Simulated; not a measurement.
Born–Oppenheimer molecular dynamics of a periodic cell of 14 atoms, Ac$_{12}$HCl (surface Ac(111), adsorbate HCl). It goes on from the last frame of an earlier run, with new velocities.

All numbers below come from an electronic-structure code, DFT PBEsol, scalar-relativistic, plane waves, PAW. Settings: accuracy low, cutoff 600 eV, k mesh 2x2x1, fermi-dirac smearing 0.1 eV, no spin polarisation.

| Item | Value |
| --- | --- |
| ensemble | NVT, Langevin thermostat |
| time step | 3 fs |
| steps asked | 70 |
| set temperature | 1400 K |
| friction | 0.005 /fs |
| atoms held | 1 to 4 |
| seed | 890574 |

Frames 6 fs apart, positions in Å.

Velocities at 90 fs (Å/ps):

```
Ac 0.00 0.00 0.00
Ac 0.00 0.00 0.00
Ac 0.00 0.00 0.00
Ac 0.00 0.00 0.00
Ac -1.00 -1.56 -0.14
Ac 0.01 -1.28 2.75
Ac 0.95 -0.74 -4.96
Ac -2.51 -0.80 -1.45
Ac 0.39 3.05 -1.19
Ac -1.50 0.33 2.31
Ac -1.06 2.18 -0.83
Ac 1.10 -0.95 -0.06
Cl -5.31 10.13 -9.75
H 56.05 87.10 -204.47
```

```xyz
14
Lattice="7.5095 0.0000 0.0000 3.7547 6.5034 0.0000 0.0000 0.0000 20.1315" Properties=species:S:1:pos:R:3 time_fs=90 energy_less_start_eV=-1.452 T=3127
Ac 1.877 1.084 1.000
Ac 5.632 1.084 1.000
Ac 3.755 4.336 1.000
Ac 7.510 4.336 1.000
Ac -0.016 2.220 3.910
Ac 3.632 2.194 4.186
Ac 1.676 5.437 3.914
Ac 5.247 5.328 4.072
Ac 0.385 -0.327 7.217
Ac 4.158 0.279 7.668
Ac 1.669 3.348 7.074
Ac 5.496 3.221 6.838
Cl 3.982 1.634 9.904
H 7.489 -2.323 7.475
14
Lattice="7.5095 0.0000 0.0000 3.7547 6.5034 0.0000 0.0000 0.0000 20.1315" Properties=species:S:1:pos:R:3 time_fs=96 energy_less_start_eV=-1.151 T=2721
Ac 1.877 1.084 1.000
Ac 5.632 1.084 1.000
Ac 3.755 4.336 1.000
Ac 7.510 4.336 1.000
Ac -0.024 2.209 3.909
Ac 3.630 2.188 4.202
Ac 1.683 5.432 3.885
Ac 5.231 5.322 4.065
Ac 0.389 -0.307 7.214
Ac 4.150 0.279 7.684
Ac 1.662 3.361 7.070
Ac 5.503 3.222 6.837
Cl 3.951 1.691 9.849
H 7.591 -2.127 6.362
14
Lattice="7.5095 0.0000 0.0000 3.7547 6.5034 0.0000 0.0000 0.0000 20.1315" Properties=species:S:1:pos:R:3 time_fs=102 energy_less_start_eV=-1.346 T=2506
Ac 1.877 1.084 1.000
Ac 5.632 1.084 1.000
Ac 3.755 4.336 1.000
Ac 7.510 4.336 1.000
Ac -0.030 2.202 3.906
Ac 3.629 2.183 4.217
Ac 1.688 5.425 3.856
Ac 5.215 5.312 4.059
Ac 0.391 -0.285 7.213
Ac 4.144 0.279 7.697
Ac 1.657 3.371 7.066
Ac 5.510 3.228 6.838
Cl 3.925 1.744 9.804
H 7.246 -2.386 5.037
14
Lattice="7.5095 0.0000 0.0000 3.7547 6.5034 0.0000 0.0000 0.0000 20.1315" Properties=species:S:1:pos:R:3 time_fs=108 energy_less_start_eV=-0.692 T=2066
Ac 1.877 1.084 1.000
Ac 5.632 1.084 1.000
Ac 3.755 4.336 1.000
Ac 7.510 4.336 1.000
Ac -0.033 2.202 3.902
Ac 3.628 2.172 4.229
Ac 1.688 5.421 3.832
Ac 5.201 5.302 4.056
Ac 0.392 -0.262 7.212
Ac 4.140 0.278 7.707
Ac 1.657 3.376 7.061
Ac 5.524 3.238 6.840
Cl 3.903 1.800 9.782
H 6.866 -2.285 3.991
14
Lattice="7.5095 0.0000 0.0000 3.7547 6.5034 0.0000 0.0000 0.0000 20.1315" Properties=species:S:1:pos:R:3 time_fs=114 energy_less_start_eV=-1.425 T=2186
Ac 1.877 1.084 1.000
Ac 5.632 1.084 1.000
Ac 3.755 4.336 1.000
Ac 7.510 4.336 1.000
Ac -0.032 2.204 3.897
Ac 3.630 2.155 4.241
Ac 1.682 5.420 3.812
Ac 5.190 5.291 4.056
Ac 0.391 -0.237 7.210
Ac 4.136 0.275 7.716
Ac 1.659 3.378 7.058
Ac 5.542 3.251 6.843
Cl 3.888 1.878 9.766
H 7.210 -2.337 2.877
14
Lattice="7.5095 0.0000 0.0000 3.7547 6.5034 0.0000 0.0000 0.0000 20.1315" Properties=species:S:1:pos:R:3 time_fs=120 energy_less_start_eV=-1.370 T=2705
Ac 1.877 1.084 1.000
Ac 5.632 1.084 1.000
Ac 3.755 4.336 1.000
Ac 7.510 4.336 1.000
Ac -0.029 2.207 3.892
Ac 3.629 2.143 4.253
Ac 1.675 5.422 3.797
Ac 5.186 5.283 4.054
Ac 0.386 -0.216 7.208
Ac 4.132 0.271 7.723
Ac 1.663 3.379 7.050
Ac 5.558 3.267 6.848
Cl 3.868 1.964 9.765
H 7.683 -2.703 3.157
14
Lattice="7.5095 0.0000 0.0000 3.7547 6.5034 0.0000 0.0000 0.0000 20.1315" Properties=species:S:1:pos:R:3 time_fs=126 energy_less_start_eV=0.981 T=1437
Ac 1.877 1.084 1.000
Ac 5.632 1.084 1.000
Ac 3.755 4.336 1.000
Ac 7.510 4.336 1.000
Ac -0.028 2.208 3.891
Ac 3.621 2.127 4.263
Ac 1.669 5.422 3.782
Ac 5.187 5.281 4.048
Ac 0.382 -0.195 7.204
Ac 4.128 0.266 7.732
Ac 1.667 3.376 7.046
Ac 5.579 3.289 6.852
Cl 3.850 2.058 9.762
H 8.104 -2.606 3.938
14
Lattice="7.5095 0.0000 0.0000 3.7547 6.5034 0.0000 0.0000 0.0000 20.1315" Properties=species:S:1:pos:R:3 time_fs=132 energy_less_start_eV=0.263 T=1681
Ac 1.877 1.084 1.000
Ac 5.632 1.084 1.000
Ac 3.755 4.336 1.000
Ac 7.510 4.336 1.000
Ac -0.023 2.208 3.894
Ac 3.611 2.101 4.280
Ac 1.660 5.416 3.773
Ac 5.194 5.288 4.040
Ac 0.379 -0.172 7.201
Ac 4.119 0.259 7.737
Ac 1.671 3.372 7.046
Ac 5.604 3.316 6.859
Cl 3.835 2.156 9.769
H 7.954 -2.754 4.303
14
Lattice="7.5095 0.0000 0.0000 3.7547 6.5034 0.0000 0.0000 0.0000 20.1315" Properties=species:S:1:pos:R:3 time_fs=138 energy_less_start_eV=-1.417 T=3011
Ac 1.877 1.084 1.000
Ac 5.632 1.084 1.000
Ac 3.755 4.336 1.000
Ac 7.510 4.336 1.000
Ac -0.016 2.207 3.897
Ac 3.602 2.071 4.301
Ac 1.649 5.407 3.768
Ac 5.209 5.298 4.033
Ac 0.375 -0.145 7.200
Ac 4.107 0.255 7.741
Ac 1.674 3.369 7.047
Ac 5.627 3.343 6.866
Cl 3.834 2.247 9.777
H 7.637 -2.469 4.986
14
Lattice="7.5095 0.0000 0.0000 3.7547 6.5034 0.0000 0.0000 0.0000 20.1315" Properties=species:S:1:pos:R:3 time_fs=144 energy_less_start_eV=-1.401 T=3157
Ac 1.877 1.084 1.000
Ac 5.632 1.084 1.000
Ac 3.755 4.336 1.000
Ac 7.510 4.336 1.000
Ac -0.009 2.207 3.899
Ac 3.590 2.043 4.320
Ac 1.636 5.401 3.767
Ac 5.227 5.309 4.024
Ac 0.372 -0.114 7.197
Ac 4.097 0.252 7.744
Ac 1.677 3.370 7.047
Ac 5.654 3.367 6.874
Cl 3.836 2.336 9.788
H 6.938 -2.292 6.148
14
Lattice="7.5095 0.0000 0.0000 3.7547 6.5034 0.0000 0.0000 0.0000 20.1315" Properties=species:S:1:pos:R:3 time_fs=150 energy_less_start_eV=-0.728 T=2542
Ac 1.877 1.084 1.000
Ac 5.632 1.084 1.000
Ac 3.755 4.336 1.000
Ac 7.510 4.336 1.000
Ac 0.000 2.211 3.902
Ac 3.577 2.014 4.338
Ac 1.625 5.398 3.769
Ac 5.246 5.318 4.016
Ac 0.363 -0.083 7.188
Ac 4.084 0.252 7.747
Ac 1.676 3.371 7.047
Ac 5.687 3.390 6.879
Cl 3.830 2.412 9.792
H 7.062 -1.655 6.963
14
Lattice="7.5095 0.0000 0.0000 3.7547 6.5034 0.0000 0.0000 0.0000 20.1315" Properties=species:S:1:pos:R:3 time_fs=156 energy_less_start_eV=-1.579 T=3475
Ac 1.877 1.084 1.000
Ac 5.632 1.084 1.000
Ac 3.755 4.336 1.000
Ac 7.510 4.336 1.000
Ac 0.005 2.216 3.908
Ac 3.569 1.992 4.355
Ac 1.614 5.393 3.776
Ac 5.265 5.330 4.006
Ac 0.358 -0.044 7.176
Ac 4.071 0.251 7.754
Ac 1.674 3.373 7.048
Ac 5.720 3.420 6.883
Cl 3.824 2.490 9.796
H 7.040 -2.100 7.585
```

Of the whole run (210 fs, mean temperature of the second half 2576 K): The mean temperature of the second half is 84 % above the set value. A step of 3 fs is long for free X–H stretches (periods near 10 fs) and can bias their spread and the temperature. A run of 0.21 ps of so small a system gives no equilibrium averages. Limits of this set-up: coarse k mesh, thin slab, slab without dipole correction, no dispersion correction for a molecule that may bind weakly, a typed lattice constant that wasn't relaxed here, low accuracy level.

Run time: 22 min on 4 threads of Intel(R) Xeon(R) Platinum 8488C (Sapphire Rapids), with other jobs on the host, peak memory 6.6 GiB.
